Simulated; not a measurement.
(H2In-mu-OEt)2 (C₄H₁₄In₂O₂). Charge 0, multiplicity 1. Geometry PBE-D4/def2-SVP, basis def2-TZVP.

Cartesian coordinates in Å:
```
In -0.121 -1.710 0.521
H -1.107 -2.411 1.752
H 1.076 -2.276 -0.604
O 0.654 0.179 1.357
C 2.058 0.418 1.392
C 2.379 1.679 2.183
In -0.670 1.629 0.351
H -1.877 2.088 1.495
H 0.284 2.429 -0.859
O -1.378 -0.253 -0.555
C -1.543 -0.361 -1.964
C -2.234 -1.666 -2.337
H 2.560 -0.456 1.870
H 2.481 0.499 0.361
H 1.927 2.575 1.705
H 3.473 1.849 2.234
H 1.986 1.605 3.216
H -2.158 0.497 -2.323
H -0.561 -0.288 -2.495
H -2.388 -1.738 -3.433
H -1.622 -2.543 -2.031
H -3.220 -1.744 -1.837
```

```
run  HOMO (eV)  LUMO (eV)
  A      -6.12      -1.33
  B      -7.66      -0.59
  C      -6.04      -1.24
  D      -7.26      -0.94
  E      -6.44      -0.99
```

In the def2 sets In takes a core potential; there is no spin–orbit coupling. HSE06 is defined as in plane-wave codes, on full-range PBE exchange.

**Question.** The runs used BLYP, HSE06, PBE, PBE0, r2SCAN. Estimate which is which.

**Answer.** A PBE (0 % exact exchange); B PBE0 (25 % exact exchange); C BLYP (0 % exact exchange); D HSE06 (range-separated); E r2SCAN (0 % exact exchange). Exact exchange lowers occupied and raises empty levels; among semilocal functionals meta-GGAs tend to open the gap a little, and such runs are hard to tell apart. The gap grows from 4.79 eV (PBE) to 7.07 eV (PBE0).

Run times: 5 timed runs behind this (inputs of 22 atoms) took 4.7 to 6.5 s of wall time each (median 6 s), on one NVIDIA H100 GPU, with 2 threads of AMD EPYC 7R13. For example: PBE-D4/def2-TZVP single point, 6.5 s. Launch command: `dft run in.yaml --threads 2 --pin off --events-out ev --progress --plain --max-ram 32768MiB --backend cuda --devices 0, --max-vram 18GiB`. The hosts and some GPUs were shared, and the program was a development build.
